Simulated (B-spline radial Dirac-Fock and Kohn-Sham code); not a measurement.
# Np⁶⁴⁺: eigenvalues, ΔSCF and the reference

System: the Np⁶⁴⁺ ion, configuration [Ar] 3d10 4s1.

The density-functional columns are spherical, spin-unpolarised Dirac-Kohn-Sham results without Breit or QED terms: −ε is minus the orbital energy of the initial state and ΔSCF the difference of two total energies. The reference in the last column comes from Dirac-Fock energy differences between relaxed states, corrected for Breit and QED terms. All numbers are from a B-spline atomic structure program, in eV; a selection of levels is shown. For the 1s level of heavy atoms much of the gap between ΔSCF and the reference is the Breit and QED part, -762.9 eV here; for other levels the error of the functional can be larger.

```
     level    LDA −ε  LDA ΔSCF  Dirac-Fock
    K (1s)  122768.2  123598.6    122833.4
   L1 (2s)   26278.3   26472.5     26494.5
L2 (2p1/2)   25546.1   25789.0     25686.4
L3 (2p3/2)   21487.6   21683.9     21671.1
M2 (3p1/2)    9108.7    9194.8      9212.5
M3 (3p3/2)    8125.6    8202.3      8230.2
M4 (3d3/2)    7621.0    7709.8      7700.4
M5 (3d5/2)    7418.3    7504.1      7501.5
   N1 (4s)    4722.1    4761.3      4744.5
```

For the outermost level NIST gives 4744 ± 24 eV (theoretical); the differences from it are LDA −ε -21.90, LDA ΔSCF +17.34, Dirac-Fock +0.52 eV.

Values without a named source are computed, but for edge energies of neutral atoms, which are taken from tables.
